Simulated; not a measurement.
The numbers below are computed, except where a source is named.
Polarisability of the astatine ion At+, [Hg] 6p4, at imaginary frequency. Level of theory: scalar-relativistic Kohn-Sham, LDA (Slater exchange, Perdew-Wang correlation), spin-polarised, spherical densities, finite nucleus; open shells are filled with parallel spins first (spin-orbit coupling, left out, can overturn this in heavy ions); Fermi nuclear charge, rms radius 5.5391 fm (a radial shooting solver on a logarithmic mesh with Libxc functionals). Response by self-consistent Sternheimer equations with the Hartree and adiabatic LDA kernel, the relativistic mass of each level held fixed and spin-orbit coupling left out.

w (hartree),alpha1(iw) (bohr^3)
0.00266,24.36
0.0143,24.34
0.0360,24.23
0.0697,23.85
0.118,22.96
0.186,21.22
0.280,18.40
0.413,14.66
0.605,10.64
0.892,7.062
1.35,4.347
2.12,2.470
3.59,1.216
6.94,0.4533
17.5,0.1061

Static values: alpha1 = 24.37 bohr^3 (3.611 angstrom^3; uncoupled 39.45). C6 = 244.3, triple-dipole C9 = 4189 atomic units. One-pole (London) frequency 4 C6 / (3 alpha1^2) = 0.549 hartree, against 0.517 for minus the highest occupied eigenvalue.

The calculation behind this took 2.3 s of wall time on one thread (processor not recorded).
